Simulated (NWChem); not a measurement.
Species: BH₂OCl₂F; SMILES of its parts FB(Cl)Cl.O

```xyz
7

B      0.2230     0.0397     0.1830
F      1.1126     0.0326     1.2024
Cl    -0.6757     1.5758    -0.0458
Cl    -0.7559    -1.4971     0.0304
O      1.2441    -0.0979    -1.1475
H      1.1021    -1.0004    -1.4812
H      2.1541    -0.0462    -0.8132
```
Atoms are numbered in this order, from 1.

Structure relaxed at the PBE0/def2-SVP level.

List the 4 lowest vertical singlet excitations from Hartree-Fock/def2-SVPD, CIS (NWChem).


```tsv
state	energy (eV)	oscillator strength	leading excitation (squared amplitude)
S1	8.93	0.046	HOMO → LUMO (0.75)
S2	9.27	0.019	HOMO−1 → LUMO (0.56)
S3	9.66	0.108	HOMO−2 → LUMO (0.28)
S4	9.72	0.210	HOMO−3 → LUMO (0.32)
```
